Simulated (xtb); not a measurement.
FSn, charge +1, quintet, geometry from GFN2-xTB of the parent state (such geometries of metal compounds can be far from the true shape) (a higher spin typed on purpose: for a closed-shell molecule this is an excited state); GFN2-xTB (xtb).

The xtb input:
```
$ xtb mol.xyz --gfn 2 --chrg 1 --uhf 4 --json

# file mol.xyz
2

Sn    -0.00000000    -0.00000000    -0.31245265
F      0.00000000     0.00000000     1.73584808
```

Output, abridged:

```
   ID    Z sym.   atoms
    1   50 Sn     1
    2    9 F      2

           -------------------------------------------------
          |                Calculation Setup                |
           -------------------------------------------------

           -------------------------------------------------
          |                 G F N 2 - x T B                 |
           -------------------------------------------------

          ...................................................
          :                      SETUP                      :
          :.................................................:
          :  # basis functions                  14          :
          :  # atomic orbitals                  13          :
          :  # shells                            5          :
          :  # electrons                        10          :
          :  max. iterations                   250          :
          :  Hamiltonian                  GFN2-xTB          :
          :  restarted?                      false          :
          :  GBSA solvation                  false          :
          :  PC potential                    false          :
          :  electronic temp.          300.0000000     K    :
          :  accuracy                    1.0000000          :
          :  -> integral cutoff          0.2500000E+02      :
          :  -> integral neglect         0.1000000E-07      :
          :  -> SCF convergence          0.1000000E-05 Eh   :
          :  -> wf. convergence          0.1000000E-03 e    :
          :  Broyden damping             0.4000000          :
          :  net charge                          1          :
          :  unpaired electrons                  4          :
          ...................................................

 iter      E             dE          RMSdq      gap      omega  full diag
   1      5.8763024  0.587630E+01  0.572E+01    0.49       0.0  T
   2     -5.2492003 -0.111255E+02  0.685E+01    2.63       1.0  T
   3     -5.2943215 -0.451211E-01  0.524E+01    2.41       1.0  T
   4     -5.4642692 -0.169948E+00  0.285E+01    1.54       1.0  T
   5     -5.6320483 -0.167779E+00  0.112E+01    1.66       1.0  T
   6     -5.6378216 -0.577331E-02  0.106E+01    1.66       1.0  T
   7     -5.6438063 -0.598467E-02  0.159E+01    1.74       1.0  T
   8     -5.5569852  0.868211E-01  0.916E+00    2.05       1.0  T
   9     -5.5192850  0.377001E-01  0.976E+00    2.08       1.0  T
  10     -5.4696358  0.496492E-01  0.101E+01    2.13       1.0  T
  11     -5.6366760 -0.167040E+00  0.569E+00    1.97       1.0  T
  12     -5.7256122 -0.889362E-01  0.320E+00    1.83       1.0  T
  13     -5.7449261 -0.193139E-01  0.131E+00    1.86       1.0  T
  14     -5.7389817  0.594435E-02  0.202E+00    1.90       1.0  T
  15     -5.7451694 -0.618770E-02  0.103E+00    1.87       1.0  T
  16     -5.7468891 -0.171963E-02  0.572E-01    1.88       1.0  T
  17     -5.7468458  0.432613E-04  0.374E-01    1.88       1.0  T
  18     -5.7468822 -0.363908E-04  0.173E-01    1.88       1.0  T
  19     -5.7469143 -0.321392E-04  0.111E-01    1.88       1.0  T
  20     -5.7469383 -0.239510E-04  0.547E-02    1.88       1.3  T
  21     -5.7469461 -0.785862E-05  0.179E-02    1.88       4.0  T
  22     -5.7469470 -0.881737E-06  0.930E-03    1.88       7.6  T
  23     -5.7469472 -0.131293E-06  0.485E-03    1.88      14.6  T
  24     -5.7469472 -0.232640E-07  0.217E-04    1.88     326.1  T
  25     -5.7469472 -0.129674E-11  0.726E-05    1.88     974.0  T

   *** convergence criteria satisfied after 25 iterations ***

         :::::::::::::::::::::::::::::::::::::::::::::::::::::
         ::                     SUMMARY                     ::
         :::::::::::::::::::::::::::::::::::::::::::::::::::::
         :: total energy              -5.746482410957 Eh    ::
         :: gradient norm              0.059671448298 Eh/a0 ::
         :: HOMO-LUMO gap              1.881052743997 eV    ::
         ::.................................................::
         :: SCC energy                -5.746947176082 Eh    ::
         :: -> isotropic ES            0.254057962940 Eh    ::
         :: -> anisotropic ES          0.005297261309 Eh    ::
         :: -> anisotropic XC         -0.001903654161 Eh    ::
         :: -> dispersion             -0.000304257869 Eh    ::
         :: repulsion energy           0.000464765124 Eh    ::
         :: add. restraining           0.000000000000 Eh    ::
         :: total charge               1.000000000000 e     ::
         :::::::::::::::::::::::::::::::::::::::::::::::::::::

           -------------------------------------------------
          |                Property Printout                |
           -------------------------------------------------

    * Orbital Energies and Occupations

         #    Occupation            Energy/Eh            Energy/eV
      -------------------------------------------------------------
         1        2.0000           -1.3604531             -37.0198
         2        2.0000           -1.1916820             -32.4273
         3        1.5000           -1.1291393             -30.7254
         4        1.5000           -1.1291393             -30.7254
         5        1.0000           -1.0828579             -29.4661
         6        1.0000           -0.6279477             -17.0873
         7        1.0000           -0.6279477             -17.0873 (HOMO)
         8                         -0.5588203             -15.2063 (LUMO)
         9                         -0.4923579             -13.3977
        10                         -0.4923579             -13.3977
        11                         -0.4843423             -13.1796
        12                         -0.4843423             -13.1796
        13                         -0.2354222              -6.4062
      -------------------------------------------------------------
                  HL-Gap            0.0691274 Eh            1.8811 eV
             Fermi-level           -0.8612616 Eh          -23.4361 eV

     #   Z          covCN         q      C6AA      α(0)
     1  50 Sn       0.698     0.275   508.944    49.642
     2   9 F        0.698     0.725     4.959     2.629

 Mol. C6AA /au·bohr⁶  :        601.196882
 Mol. C8AA /au·bohr⁸  :      68008.442829
 Mol. α(0) /au        :         52.271600

Wiberg/Mayer (AO) data.
largest (>0.10) Wiberg bond orders for each atom

 ---------------------------------------------------------------------------
     #   Z sym  total        # sym  WBO       # sym  WBO       # sym  WBO
 ---------------------------------------------------------------------------
     1  50 Sn   0.633 --     2 F    0.633
     2   9 F    0.633 --     1 Sn   0.633
 ---------------------------------------------------------------------------

Topologies differ in total number of bonds
Writing topology from bond orders to xtbtopo.mol

molecular dipole:
                 x           y           z       tot (Debye)
 q only:        0.000       0.000       2.217
   full:        0.000      -0.000       1.999       5.081
molecular quadrupole (traceless):
                xx          xy          yy          xz          yz          zz
 q only:       -3.950       0.000      -3.950       0.000       0.000       7.900
  q+dip:       -3.678       0.000      -3.678      -0.000      -0.000       7.357
   full:       -5.118      -0.000      -5.118      -0.000      -0.000      10.237

           -------------------------------------------------
          | TOTAL ENERGY               -5.746482410957 Eh   |
          | GRADIENT NORM               0.059671448298 Eh/α |
          | HOMO-LUMO GAP               1.881052743997 eV   |
           -------------------------------------------------

normal termination of xtb
```
